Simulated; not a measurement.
Input for the program:
Input:
```yaml
crystal:
  periodic: [false, false, false]
  atoms:
    - {symbol: O, position_ang: [-0.59065691, -0.01900468, 0.25930853]}
    - {symbol: O, position_ang: [0.59065691, 0.01900468, -0.25930853]}
    - {symbol: H, position_ang: [-1.28947104, -0.03417302, -0.46351846]}
    - {symbol: H, position_ang: [1.28947104, 0.03417302, 0.46351846]}
basis:
  gaussian:
    orbitals: 6-311G__.json
hamiltonian:
  xc: hse06
total_charge: 1
magnetization: {spin_polarized: true, initial_magnetization: 1}
```
The basis file holds 6-311G** in the JSON format of the Basis Set Exchange.

Q: Predict the number of basis functions from the program with HSE06/6-311G**.

A: 48

Q: Estimate the <S^2> that HSE06/6-311G** returns for this input.

A: 0.754

Q: Give the total energy at the level HSE06/6-311G**.

A: -4110.1309 eV
